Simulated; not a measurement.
**Nudged elastic band run: Cl$_{2}$GaH$_{3}$**

The input (input.yaml):

```yaml
crystal:
  periodic: [false, false, false]
  atoms:
    - { symbol: Ga, position_ang: [-0.170631, 0.332336, 0.090007] }
    - { symbol: H, position_ang: [-0.323338, 1.225793, 1.357183] }
    - { symbol: Cl, position_ang: [1.899579, -0.061786, -0.526934] }
    - { symbol: H, position_ang: [-1.261216, -0.139989, -0.917412] }
    - { symbol: Cl, position_ang: [-0.002706, -2.303457, 1.609902] }
    - { symbol: H, position_ang: [1.191212, -2.364997, 1.161253] }
basis:
  gaussian: { orbitals: def2-SVP }
hamiltonian:
  xc: hf
neb:
  order_check: false
  images: 8
  f_tol: 0.05
  max_iterations: 60
  climbing: false
  final_atoms:
    - { symbol: Ga, position_ang: [0.03443038, -0.82962133, -0.5401073] }
    - { symbol: H, position_ang: [0.33443413, 0.55480456, 2.34013633] }
    - { symbol: Cl, position_ang: [1.92803648, -0.05150052, -1.18642347] }
    - { symbol: H, position_ang: [-1.2829121, -0.03835889, -0.72247345] }
    - { symbol: Cl, position_ang: [0.07727184, -2.78970268, 0.3384629] }
    - { symbol: H, position_ang: [0.24163928, -0.15772114, 2.54440399] }
  initial_path:
    images:
      - { positions_ang: [[-0.170631, 0.332336, 0.090007], [-0.323338, 1.225793, 1.357183], [1.899579, -0.061786, -0.526934], [-1.261216, -0.139989, -0.917412], [-0.002706, -2.303457, 1.609902], [1.191212, -2.364997, 1.161253]] }
      - { positions_ang: [[-0.12264505, 0.25171696, 0.0584541], [-0.26317547, 0.97993996, 1.46884284], [1.93039576, -0.08912083, -0.64599369], [-1.26349731, -0.11884681, -0.91503878], [0.09722513, -2.30896994, 1.46396489], [0.95459694, -2.02681933, 1.34376963]] }
      - { positions_ang: [[-0.0746591, 0.17109793, 0.0269012], [-0.20301295, 0.73408691, 1.58050267], [1.96121252, -0.11645566, -0.76505337], [-1.26577862, -0.09770463, -0.91266555], [0.19715626, -2.31448288, 1.31802779], [0.71798188, -1.68864167, 1.52628626]] }
      - { positions_ang: [[-0.02667314, 0.09047889, -0.0046517], [-0.14285042, 0.48823387, 1.69216251], [1.99202928, -0.14379049, -0.88411306], [-1.26805993, -0.07656244, -0.91029233], [0.29708739, -2.31999582, 1.17209068], [0.48136683, -1.350464, 1.7088029]] }
      - { positions_ang: [[0.02131281, 0.00985985, -0.03620461], [-0.08268789, 0.24238083, 1.80382235], [2.02284604, -0.17112532, -1.00317274], [-1.27034124, -0.05542025, -0.9079191], [0.39701853, -2.32550876, 1.02615357], [0.24475177, -1.01228634, 1.89131953]] }
      - { positions_ang: [[0.0440974, -0.11924652, -0.10621731], [-0.0096021, 0.16782655, 1.91303938], [2.02600798, -0.16998249, -1.07644935], [-1.27275192, -0.04412802, -0.88625926], [0.40590495, -2.37953606, 0.88488256], [0.13924369, -0.76703347, 2.04500297]] }
      - { positions_ang: [[0.04168065, -0.29684022, -0.21468981], [0.07640696, 0.26457106, 2.01981362], [2.0015151, -0.140362, -1.10394288], [-1.27529197, -0.04268573, -0.84531281], [0.32374667, -2.48207772, 0.74827765], [0.16484259, -0.61470538, 2.16985323]] }
      - { positions_ang: [[0.03926389, -0.47443392, -0.3231623], [0.16241601, 0.36131556, 2.12658786], [1.97702223, -0.11074151, -1.13143641], [-1.27783201, -0.04124345, -0.80436636], [0.2415884, -2.58461937, 0.61167273], [0.19044148, -0.4623773, 2.29470348]] }
      - { positions_ang: [[0.03684714, -0.65202763, -0.4316348], [0.24842507, 0.45806006, 2.2333621], [1.95252935, -0.08112101, -1.15892994], [-1.28037206, -0.03980117, -0.7634199], [0.15943012, -2.68716102, 0.47506781], [0.21604038, -0.31004922, 2.41955373]] }
      - { positions_ang: [[0.03443038, -0.82962133, -0.5401073], [0.33443413, 0.55480456, 2.34013633], [1.92803648, -0.05150052, -1.18642347], [-1.2829121, -0.03835889, -0.72247345], [0.07727184, -2.78970268, 0.3384629], [0.24163928, -0.15772114, 2.54440399]] }
```

Run as:

```bash
$ dft run input.yaml --threads 1 --pin off --max-ram 2048MiB --backend cpu --events-out ev --progress --plain --runs-dir out
```

Output, in part (warnings, iteration lines, the closing report on the highest movable image, with atoms numbered from 0):

```
NEB end point (image 0): max|allowed force component| = 1.892e-3 eV/Å (the criterion of neb.relax_end_points is 1.000e-2)
NEB end point (image 9): max|allowed force component| = 9.727e-3 eV/Å (the criterion of neb.relax_end_points is 1.000e-2)
NEB iter   1: max|band force component| = 4.293e1 eV/Å  barrier→ = 8.5961 eV  barrier← = 9.3637 eV  Δτ_max = 0.2000 Å  (272 SCF iters)
NEB iter   2: max|band force component| = 7.356e0 eV/Å  barrier→ = 0.9920 eV  barrier← = 1.7596 eV  Δτ_max = 0.2000 Å  (217 SCF iters)
NEB iter   3: max|band force component| = 4.087e0 eV/Å  barrier→ = 1.1807 eV  barrier← = 1.9483 eV  Δτ_max = 0.1981 Å  (207 SCF iters)
NEB iter   4: max|band force component| = 1.605e0 eV/Å  barrier→ = 1.1937 eV  barrier← = 1.9613 eV  Δτ_max = 0.1973 Å  (208 SCF iters)
NEB iter   5: max|band force component| = 1.343e0 eV/Å  barrier→ = 0.8838 eV  barrier← = 1.6514 eV  Δτ_max = 0.1941 Å  (200 SCF iters)
NEB iter   6: max|band force component| = 2.013e0 eV/Å  barrier→ = 0.7048 eV  barrier← = 1.4723 eV  Δτ_max = 0.1024 Å  (201 SCF iters)
NEB iter   7: max|band force component| = 1.818e0 eV/Å  barrier→ = 0.7414 eV  barrier← = 1.5090 eV  Δτ_max = 0.0981 Å  (194 SCF iters)
NEB iter   8: max|band force component| = 1.412e-1 eV/Å  barrier→ = 0.7892 eV  barrier← = 1.5568 eV  Δτ_max = 0.2000 Å  (181 SCF iters)
NEB iter   9: max|band force component| = 1.125e0 eV/Å  barrier→ = 0.8071 eV  barrier← = 1.5747 eV  Δτ_max = 0.1018 Å  (183 SCF iters)
NEB iter  10: max|band force component| = 9.583e-2 eV/Å  barrier→ = 0.7552 eV  barrier← = 1.5228 eV  Δτ_max = 0.0429 Å  (186 SCF iters)
NEB iter  11: max|band force component| = 6.304e-2 eV/Å  barrier→ = 0.7617 eV  barrier← = 1.5293 eV  Δτ_max = 0.0389 Å  (181 SCF iters)
NEB iter  12: max|band force component| = 4.192e-2 eV/Å  barrier→ = 0.7599 eV  barrier← = 1.5275 eV  Δτ_max = 0.0000 Å  (388 SCF iters)
Total energy: -77375.13903579 eV, -2843.4839128123 hartree
Atom 0 at     0.090390    -0.325220    -0.071938 Å, force     0.040663    -1.410085    -0.278830 eV/Å
Atom 1 at     0.185384     0.115138     1.683325 Å, force     0.059108    -0.709176     0.703353 eV/Å
Atom 2 at     1.985471     0.126936    -0.983787 Å, force    -0.037913     0.079337     0.204825 eV/Å
Atom 3 at    -1.265798    -0.018979    -0.751134 Å, force    -0.006466     0.154258     0.254467 eV/Å
Atom 4 at     0.139429    -2.429196     1.101273 Å, force    -0.033810    -0.190093    -0.819027 eV/Å
Atom 5 at     0.198023    -0.780779     1.796261 Å, force    -0.021581     2.075758    -0.064788 eV/Å
Dipole moment:    -0.327127     0.481302     0.175070 e Å
```

The forces met the threshold. Neighbouring images differ by up to 1.2 eV, so the band resolves the path poorly. No image climbed, so the highest image needn't sit at the top of the path. The orbitals stay closed-shell, which can raise the energy where a bond breaks towards radicals; this wasn't checked here.

Final band (atoms are numbered from 1 in the order of the input):

| image | path coordinate (Å) | energy (kcal/mol) | Ga1–H2 (Å) | Cl5–H6 (Å) | Ga1–Cl5 (Å) |
| --- | --- | --- | --- | --- | --- |
| 0 | 0.00 | 0.0 | 1.56 | 1.28 | 3.05 |
| 1 | 0.60 | 0.6 | 1.56 | 1.28 | 3.04 |
| 2 | 1.20 | 1.1 | 1.56 | 1.28 | 3.04 |
| 3 | 1.80 | 1.4 | 1.56 | 1.28 | 3.03 |
| 4 | 2.40 | 3.6 | 1.57 | 1.28 | 2.95 |
| 5 | 3.00 | 13.5 | 1.61 | 1.32 | 2.69 |
| 6 | 3.60 | 17.5 | 1.81 | 1.79 | 2.41 |
| 7 | 4.20 | -11.3 | 2.21 | 2.36 | 2.19 |
| 8 | 4.80 | -17.1 | 2.68 | 2.97 | 2.15 |
| 9 | 5.40 | -17.7 | 3.21 | 3.44 | 2.15 |

Run time: 2.5 min on 1 thread of Arm Neoverse V1, with other jobs on the host, peak memory 0.17 GiB.
